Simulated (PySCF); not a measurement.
[V(NCH)6]2+ holds V(II), d3, at total charge +2. The structure is a model geometry with rigid ligands and bond lengths from ionic radii, not a minimum; coordination octahedral, point group Oh, metal–donor distances 2.21 Å.

Method (PySCF 2.14, density fitting): CASSCF(3,5) with orbitals averaged over all microstates of the shell, strongly contracted NEVPT2 on the averaged canonical orbitals; basis x2c-TZVPall on the metal, x2c-SVPall elsewhere; spin-free X2C; gas phase; spin-orbit coupling by state interaction with the mean-field operator over all roots.

CASSCF energies above the lowest CASSCF root:

| state | CASSCF / cm⁻¹ |
| --- | --- |
| 4A2g | 0 |
| 4T2g | 11633 |
| 2Eg | 15282 |
| 2T1g | 16144 |
| 4T1g | 18823 |
| 2T2g | 21936 |
| 2A1g | 24557 |
| 2T2g | 27779 |
| 2T1g | 28063 |
| 2Eg | 29700 |
| 4T1g | 30004 |
| 2T1g | 33942 |
| 2T2g | 40017 |
| 2T1g | 40428 |
| 2A2g | 42606 |
| 2T2g | 44638 |
| 2Eg | 47932 |
| 2T1g | 50785 |
| 2Eg | 66294 |
| 2T2g | 69650 |

How does dynamic correlation (SC-NEVPT2) move these states?


| state | NEVPT2 / cm⁻¹ | shift / cm⁻¹ |
| --- | --- | --- |
| 4A2g | 0 | 0 |
| 4T2g | 14452 | +2819 |
| 2Eg | 13737 | -1545 |
| 2T1g | 14642 | -1502 |
| 4T1g | 21701 | +2878 |
| 2T2g | 20151 | -1785 |
| 2A1g | 25686 | +1130 |
| 2T2g | 28911 | +1132 |
| 2T1g | 28886 | +822 |
| 2Eg | 29890 | +191 |
| 4T1g | 32152 | +2148 |
| 2T1g | 34468 | +526 |
| 2T2g | 39653 | -364 |
| 2T1g | 43352 | +2924 |
| 2A2g | 40466 | -2140 |
| 2T2g | 44404 | -234 |
| 2Eg | 48134 | +202 |
| 2T1g | 50662 | -123 |
| 2Eg | 63339 | -2955 |
| 2T2g | 65528 | -4122 |

NEVPT2 lifts 4T2g from 11633 to 14452 cm⁻¹; on the d shell alone it tends to overshoot states that fill the eg-type orbitals.

Run time: the PySCF run behind this (19 atoms in its input) needed 64 s of wall time on one thread of Arm Neoverse N1, with a peak memory of 0.71 GiB. The host was shared, so the time is rough.
